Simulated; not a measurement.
Geometry optimisation, DFT PBEsol, scalar-relativistic, plane waves, PAW.

input.yaml

```yaml
crystal:
  lattice:
    - [7.67918, 0.0, 0.0]
    - [3.83959, 6.650365, 0.0]
    - [0.0, 0.0, 18.418765]
  atoms:
    - { symbol: H, position: [0.1666667, 0.1666667, 0.0542925] }
    - { symbol: H, position: [0.6666667, 0.1666667, 0.0542925] }
    - { symbol: H, position: [0.1666667, 0.6666667, 0.0542925] }
    - { symbol: H, position: [0.6666667, 0.6666667, 0.0542925] }
    - { symbol: Si, position: [0.1666667, 0.1666667, 0.1357311] }
    - { symbol: Si, position: [0.6666667, 0.1666667, 0.1357311] }
    - { symbol: Si, position: [0.1666667, 0.6666667, 0.1357311] }
    - { symbol: Si, position: [0.6666667, 0.6666667, 0.1357311] }
    - { symbol: Si, position: [-0.1666667, 0.3333333, 0.178283] }
    - { symbol: Si, position: [0.3333333, 0.3333333, 0.178283] }
    - { symbol: Si, position: [-0.1666667, 0.8333333, 0.178283] }
    - { symbol: Si, position: [0.3333333, 0.8333333, 0.178283] }
    - { symbol: Si, position: [-0.1666667, 0.3333333, 0.3059386] }
    - { symbol: Si, position: [0.3333333, 0.3333333, 0.3059386] }
    - { symbol: Si, position: [-0.1666667, 0.8333333, 0.3059386] }
    - { symbol: Si, position: [0.3333333, 0.8333333, 0.3059386] }
    - { symbol: Si, position: [0.0, 0.0, 0.3484905] }
    - { symbol: Si, position: [0.5, 0.0, 0.3484905] }
    - { symbol: Si, position: [0.0, 0.5, 0.3484905] }
    - { symbol: Si, position: [0.5, 0.5, 0.3484905] }
    - { symbol: "N", position: [0.667781, 0.6554378, 0.4554467] }
    - { symbol: F, position: [0.6417432, 0.491483, 0.4666038] }
    - { symbol: F, position: [0.8577683, 0.6294032, 0.4666038] }
    - { symbol: F, position: [0.5038314, 0.8454272, 0.4666038] }
basis:
  ecutwfc: 420.0
kpoints:
  mp_grid: { grid: [2, 2, 1] }
hamiltonian:
  xc: pbesol
  pseudopotentials: { kind: paw, paw: { folder: soft_1 } }
scf:
  occupations: { method: gaussian, width: 0.05 }
  lower_state_search: "off"
relax:
  f_tol: 0.03
  max_steps: 60
  adjacent_minimum: "off"
  constraints: [{ sites: [0, 1, 2, 3, 4, 5, 6, 7] }]
```

Run as:

```bash
$ dft run input.yaml --threads 2 --pin off --max-ram 5120MiB --backend cpu --events-out ev --progress --plain --runs-dir out
```

Q: Where does it end, and by what steps?

A: The forces met the threshold. The force dipped under the threshold on the way, but the program's further checks kept it going. Limits of this set-up: coarse k mesh, thin slab, slab without dipole correction, no dispersion correction for a molecule that may bind weakly, PAW files made for another functional. After 20 steps the energy has fallen by 4.160 eV; F22 moved furthest, 1.61 Å. Joined: Si9–Si19, Si12–Si18.

```csv
step,energy less start (eV),largest force component (eV/Å),accepted
0,0.0000,5.687,yes
1,-1.3508,2.277,yes
2,-2.1535,2.102,yes
3,-2.5444,2.756,yes
4,-3.0527,0.994,yes
5,-3.3448,0.746,yes
6,-3.4541,0.865,yes
7,-3.5077,0.176,yes
8,-3.5465,0.514,yes
9,-3.6067,0.601,yes
10,-3.7261,0.405,yes
11,-3.8859,0.333,yes
12,-4.0483,0.194,yes
13,-4.1258,0.172,yes
14,-4.1164,0.257,no
15,-4.1483,0.065,yes
16,-4.1552,0.076,yes
17,-4.1579,0.022,yes
18,-4.1590,0.026,yes
19,-4.1596,0.014,yes
20,-4.1600,0.016,yes
```

```xyz
24
Lattice="7.6792 0.0000 0.0000 3.8396 6.6504 0.0000 0.0000 0.0000 18.4188" Properties=species:S:1:pos:R:3
H 1.920 1.108 1.000
H 5.759 1.108 1.000
H 3.840 4.434 1.000
H 7.679 4.434 1.000
Si 1.920 1.108 2.500
Si 5.759 1.108 2.500
Si 3.840 4.434 2.500
Si 7.679 4.434 2.500
Si 0.051 2.246 3.339
Si 3.820 2.206 3.224
Si 1.901 5.531 3.225
Si 5.811 5.572 3.339
Si -0.837 1.733 6.051
Si 3.253 1.879 5.449
Si 1.335 5.206 5.451
Si 4.921 5.060 6.054
Si -0.802 -0.461 6.807
Si 3.013 -0.476 5.493
Si 1.094 2.850 5.493
Si 4.959 2.864 6.795
N 7.628 4.206 9.314
F 7.128 3.243 10.169
F 8.938 4.319 9.749
F 7.060 5.362 9.823
```

Whether the end is a true minimum wasn't checked by a vibrational analysis.

Time of the run: 2.8 min on 2 threads of Arm Neoverse V1, with other jobs on the host, peak memory 1.2 GiB.
